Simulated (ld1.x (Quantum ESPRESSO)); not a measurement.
# berkelium (Bk): RRKJ pseudisation with PW91, fully relativistic reference atom.

berkelium (Bk), norm-conserving RRKJ (Kleinman–Bylander form), made with ld1.x (Quantum ESPRESSO) 7.5 (PW91, fully relativistic). Core [Xe] 4f14 5d10, reference 5f9 6s2 6p6 6d1 7s1 7p0. Waves: 6p (bound): rc 1.90 bohr; 6d (bound): rc 3.20 bohr; 5f (bound): rc 1.10 bohr; 6s (bound): rc 2.25 bohr. Local part: the s channel. Core correction: none.

Open shells are filled in proportion to 2j + 1 (rel_dist='average').

Occupied shells without a wave of their own: 7s. They enter only through the test configuration that unscreens the potential.

All-electron outer shells of the reference configuration (PW91, scalar-relativistic, ld1.x):

| shell | level (eV) | outermost node (bohr) | outermost maximum (bohr) |
| --- | --- | --- | --- |
| 5p | -252.22 | 0.37 | 0.64 |
| 5d | -121.21 | 0.39 | 0.71 |
| 6s | -54.24 | 0.70 | 1.21 |
| 6p | -23.55 | 0.80 | 1.47 |
| 7s | -3.96 | 1.59 | 3.32 |
| 5f | -3.38 | 0.39 | 0.89 |
| 7p | -1.01 | 2.09 | 5.27 |
| 6d | -0.91 | 0.96 | 2.46 |

Q: Does the generator finish with these settings?

A: No. ld1.x (Quantum ESPRESSO) 7.5 stopped with "compute_phi: phi has nodes before r_c": the RRKJ expansion in Bessel functions gave a pseudo-wave with a node inside its radius. Before that it printed "This function has    1 nodes for 0 < r <    1.916".

The run behind this lasted 0.46 s of wall time on one thread (processor not recorded).
